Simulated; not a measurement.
Species: the niobium ion Nb2+. Configuration: [Ar] 3d10 4s1 4p6 4d3 5d1 (not the ground configuration).

All-electron calculation, non-relativistic Kohn-Sham, TPSS, spin-unpolarised, spherical densities, point nucleus; meta-GGA in the generalised Kohn-Sham scheme; relativity is left out, which matters for an element this heavy. Program: a radial shooting solver on a logarithmic mesh with Libxc functionals.

Energy parts (Ry):
| part | energy |
|---|---|
| total | -7503.93881 |
| kinetic | 7500.41515 |
| electron-nucleus | -17793.02271 |
| Hartree | 3020.43369 |
| exchange-correlation | -231.76493 |

Orbitals (lengths in bohr, moments of r in powers of bohr):
orbital,occ.,eigenvalue (Ry),<r^2>
1s,2,-1353.324,0.001850
2s,2,-188.1655,0.03116
2p,6,-172.9212,0.02380
3s,2,-33.18919,0.2361
3p,6,-27.37898,0.2360
3d,10,-16.81788,0.2245
4s,1,-6.07336,1.540
4p,6,-4.43624,1.842
4d,3,-1.93349,3.237
4f,0,-0.45487,31.58
5s,0,-1.43423,9.869
5p,0,-1.07940,14.03
5d,1,-0.64326,27.60

The highest occupied level is 5d at -8.752 eV. The configuration is held as typed, so some empty levels lie below it. The density falls to 0.001 e/bohr^3 at r = 4.80 bohr. The electron density at the nucleus is 4.796e+04 e/bohr^3. Summed over all electrons, <r^2> = 54.24 bohr^2, which gives a Langevin (diamagnetic) susceptibility term of -43 x 10^-6 cm^3/mol. Virial ratio -V/T = 2.00047.

Timing: the calculation behind this took 0.12 s (wall time) on one thread (processor not recorded).
